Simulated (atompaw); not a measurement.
**La (Z = 57): PAW (atompaw) pseudisation with PBE, scalar-relativistic reference atom.**

```
Element                 : lanthanum
Generator               : atompaw 4.2.0.5
Type                    : PAW
Functional              : PBE
Relativity              : scalar-relativistic
Frozen core             : [Kr] 4d10
Valence charge          : 11
Reference configuration : 4f0 5s2 5p6 5d0 6s0 6p0 (charge +3)
Partial waves           : 5s (bound): rc 2.70 bohr; 6s (bound, empty): rc 2.25 bohr; 5p (bound): rc 2.25 bohr; 6p (bound, empty): rc 2.70 bohr; 5d (bound, empty): rc 2.70 bohr; 5d channel at 2.4 Ry: rc 2.70 bohr; 4f (bound, empty): rc 0.90 bohr; 4f channel at -1.65 Ry: rc 0.90 bohr
Local potential         : bessel scheme, radius 1.85 bohr
Core correction         : smooth core density matched at 2.15 bohr
Augmentation charge     : gaussian compensation charge, radius 2.05 bohr; PAW radius 2.70 bohr; waves and projectors: custom rrkj vanderbiltortho
```

All-electron outer shells of the reference configuration (PBE, scalar-relativistic, ld1.x):

```tsv
shell	level (eV)	outermost node (bohr)	outermost maximum (bohr)
4p	-223.32	0.34	0.63
4d	-127.14	0.32	0.68
5s	-61.67	0.77	1.41
5p	-44.74	0.83	1.58
4f	-27.31	–	0.74
5d	-23.35	0.94	2.05
6s	-20.32	1.80	3.22
6p	-15.86	2.07	3.74
```

What the tests gave:

| Quantity | Value |
| --- | --- |
| Cutoffs needed | 15 Ry and 25 Ry (the cutoffs (Ry, on a coarse ladder) from which the occupation-weighted sum of valence levels, in a spherical-Bessel basis at the reference potential, stays within 10 and 1 mRy of its value at 400 Ry) The cutoffs count occupied waves only; the empty 4f level needs 160 Ry at the loose tolerance. |
| Ghost test | no extra level below or beside the all-electron valence levels (s, p, d, f tested) (spherical-Bessel basis up to 400 Ry, 20 bohr box) |
| Lowest eigenvalue of the overlap operator | 0.13 (p channel) |
| Overlap eigenvalues printed by atompaw (projector basis) | 0.128, 0.199, 0.375, 1.33, 8.83, 14.7, 15.1, 931 |
| Warning | the pseudo core plus compensation charge is negative at some radii, so no UPF file was written |
| Share of each valence orbital outside the PAW sphere | 5s 2 %, 6s 78 %, 5p 7 %, 6p 88 %, 5d 31 %, 4f 2 % |

Generation and tests took about 7 s on one core of a shared server CPU.
